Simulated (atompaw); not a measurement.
## copper (Cu) PAW (atompaw): all-electron and pseudo phase curves

Cu, PAW, made with atompaw 4.2.0.5 (PBEsol, scalar-relativistic). Core [Ne] 3s2, reference 3p6 3d10 4s1 4p0. Waves: 4s (bound): rc 2.05 bohr; 4s channel at 1 Ry: rc 2.05 bohr; 3p (bound): rc 0.95 bohr; 4p (bound, empty): rc 2.05 bohr; 3d (bound): rc 1.00 bohr; 3d channel at 3.15 Ry: rc 1.00 bohr. Local part: bessel scheme, radius 1.70 bohr. Core correction: smooth core density matched at 1.90 bohr. Augmentation charge: besselshape compensation charge, radius 1.60 bohr; PAW radius 2.05 bohr; waves and projectors: custom rrkj gramschmidtortho.

The phase is arctan(r·u′/u) with u = r·R(r), unwrapped; energies in Ry, scanned from -7 to 5 Ry. A pole is an energy at which the radial function vanishes at the test radius. The pseudo phase is shifted by a multiple of π to meet the all-electron one at the reference energy, and phase errors are pseudo minus all-electron; the curves can meet again beyond the range given. Levels narrower than the energy grid can be missing from the lists of poles.

Question: For each channel, where are the poles, and over which energies does the pseudopotential scatter like the atom?

Answer:

```
channel  radius (bohr)  reference energy (Ry)  poles, all-electron  poles, pseudo  unbroken range about the reference energy with phases within 0.05 rad  phase error 1 Ry above the reference energy (rad)
      s           2.05                  -0.34                 3.52           3.49                                                        the whole range                                             -0.000
      p           2.05                  -0.05          -5.25, 4.91    -5.25, 4.48                                                        the whole range                                             -0.015
      d           2.05                  -0.37                -0.10          -0.10                                                        the whole range                                             +0.000
```

Phases in the s channel:

```tsv
E (Ry)	all-electron	pseudo
-7.00	1.375	1.371
-6.76	1.371	1.367
-6.52	1.366	1.363
-6.28	1.361	1.358
-6.04	1.355	1.353
-5.80	1.350	1.348
-5.56	1.344	1.342
-5.32	1.337	1.336
-5.08	1.330	1.329
-4.84	1.323	1.321
-4.60	1.314	1.313
-4.36	1.305	1.304
-4.12	1.295	1.294
-3.88	1.284	1.284
-3.64	1.272	1.271
-3.40	1.258	1.257
-3.16	1.242	1.242
-2.92	1.224	1.224
-2.68	1.203	1.202
-2.44	1.178	1.178
-2.20	1.148	1.148
-1.96	1.112	1.112
-1.72	1.067	1.067
-1.48	1.010	1.010
-1.24	0.935	0.935
-1.00	0.833	0.833
-0.76	0.691	0.691
-0.52	0.489	0.489
-0.28	0.207	0.207
-0.04	-0.142	-0.142
0.20	-0.491	-0.491
0.44	-0.772	-0.772
0.68	-0.974	-0.974
0.92	-1.116	-1.116
1.16	-1.218	-1.218
1.40	-1.293	-1.293
1.64	-1.351	-1.351
1.88	-1.398	-1.398
2.12	-1.435	-1.436
2.36	-1.467	-1.467
2.60	-1.494	-1.494
2.84	-1.517	-1.518
3.08	-1.538	-1.539
3.32	-1.557	-1.558
3.56	-1.574	-1.576
3.80	-1.590	-1.593
4.04	-1.605	-1.609
4.28	-1.619	-1.625
4.52	-1.633	-1.640
4.76	-1.647	-1.656
5.00	-1.661	-1.673
```

Cost: the atompaw run behind this took 4.7 s of wall time on one thread (processor not recorded).
